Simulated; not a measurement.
All-electron atom: Rh16+ in [Ar] 3d10 4s0.5 4d0.5 (fractional occupations, a model configuration). Method: scalar-relativistic Kohn-Sham, LDA (Slater exchange, Perdew-Zunger correlation), spin-polarised, spherical densities, point nucleus; open shells are filled with parallel spins first (spin-orbit coupling, left out, can overturn this in heavy ions); computed with a radial shooting solver on a logarithmic mesh with Libxc functionals.

Normalised radial functions P(r) = r R(r), r in bohr:

r           3p up   3d up
0.002081   0.0060  0.0000
0.002365   0.0075  0.0000
0.002688   0.0094  0.0001
0.00303    0.0117  0.0001
0.003444   0.0147  0.0001
0.003914   0.0185  0.0002
0.004413   0.0229  0.0002
0.005016   0.0288  0.0003
0.005656   0.0356  0.0005
0.006428   0.0445  0.0007
0.007306   0.0557  0.0009
0.008237   0.0685  0.0013
0.009362   0.0853  0.0019
0.01064    0.1060  0.0027
0.012      0.1294  0.0037
0.01363    0.1595  0.0053
0.0155     0.1957  0.0075
0.01747    0.2359  0.0104
0.01986    0.2862  0.0147
0.02257    0.3447  0.0207
0.02545    0.4073  0.0283
0.02892    0.4820  0.0393
0.03287    0.5641  0.0543
0.03706    0.6460  0.0732
0.04212    0.7355  0.0997
0.04788    0.8226  0.1348
0.05398    0.8961  0.1772
0.06135    0.9577  0.2349
0.06917    0.9907  0.3027
0.07862    0.9886  0.3915
0.08936    0.9362  0.4992
0.1007     0.8319  0.6177
0.1145     0.6544  0.7619
0.1301     0.4064  0.9215
0.1467     0.1145  1.0800
0.1668    -0.2462  1.2502
0.1895    -0.6335  1.4100
0.2137    -0.9912  1.5381
0.2429    -1.3307  1.6379
0.2761    -1.5900  1.6866
0.3113    -1.7334  1.6771
0.3538    -1.7647  1.6044
0.4021    -1.6725  1.4705
0.4533    -1.4915  1.2987
0.5152    -1.2303  1.0817
0.5856    -0.9398  0.8504
0.6603    -0.6770  0.6398
0.7504    -0.4368  0.4398
0.8461    -0.2642  0.2869
0.9616    -0.1385  0.1659
1.093     -0.0639  0.0861
1.232     -0.0272  0.0415
1.401     -0.0093  0.0167
1.592     -0.0027  0.0057
1.795     -0.0007  0.0018
2.04      -0.0001  0.0004
2.318     0.0000  0.0001
2.614     0.0000  0.0000
2.971     0.0000  0.0000

3p up: eigenvalue -859.35 eV, 1 radial node at r = 0.153 bohr, <r> = 0.385 bohr, 90 % of the charge inside 0.579 bohr. 3d up: eigenvalue -679.09 eV, 0 radial nodes, <r> = 0.361 bohr, 90 % of the charge inside 0.571 bohr.

Cost: the calculation behind this needed 0.17 s of wall time on one thread (processor not recorded).
